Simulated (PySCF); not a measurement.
Al2(mu-OMe)2(F)4 (C2H6Al2F4O2), SMILES [O](C)[Al]([F])[F].[Al]([F])([O]C)[F] (of the two monomers; the molecule is their bridged dimer), neutral, multiplicity 1. Atoms are numbered in the order given.

```xyz
16

Al     0.0000     0.0000     1.3799
Al     0.0000     0.0000    -1.3799
O     -0.3989    -1.1388     0.0000
C     -0.4220    -2.5723     0.0000
H      0.0985    -2.9447     0.8940
H     -1.4633    -2.9255     0.0000
H      0.0985    -2.9447    -0.8940
F      1.2874    -0.5975     2.2462
F     -1.2874     0.5975     2.2462
O      0.3989     1.1388     0.0000
C      0.4220     2.5723     0.0000
H     -0.0985     2.9447    -0.8940
H     -0.0985     2.9447     0.8940
H      1.4633     2.9255     0.0000
F      1.2874    -0.5975    -2.2462
F     -1.2874     0.5975    -2.2462
```
Charge 0, spin multiplicity 1.

The structure is a stationary point at B3LYP-D3(BJ)/def2-SVP. The isomer is the one that the SMILES or the coordinates give; other isomers of the formula were not compared. Other conformers were not sampled.

Calculation: PBE0/pcSseg-1 (PySCF).

GIAO shieldings, no solvent; atoms alike by connectivity are averaged. δ = σ(ref) − σ: ¹⁷O against H2O (σ = 334.2 ppm); ¹³C against TMS (σ = 186.3 ppm); ¹H against TMS (σ = 31.56 ppm); ¹⁹F against CFCl3 (σ = 167.2 ppm), references at their B3LYP-D3(BJ)/def2-TZVP geometries, non-relativistic.

### Question
Estimate the chemical shifts. (The exact figures need the calculation; the answer reports its results.)

### Answer

```tsv
nucleus	atoms	count	δ (ppm)
¹⁷O	O3, O10	2	8.5
¹³C	C4, C11	2	57.7
¹H	H5, H6, H7, H12, H13, H14	6	4.14
¹⁹F	F8, F9, F15, F16	4	-223.4
```
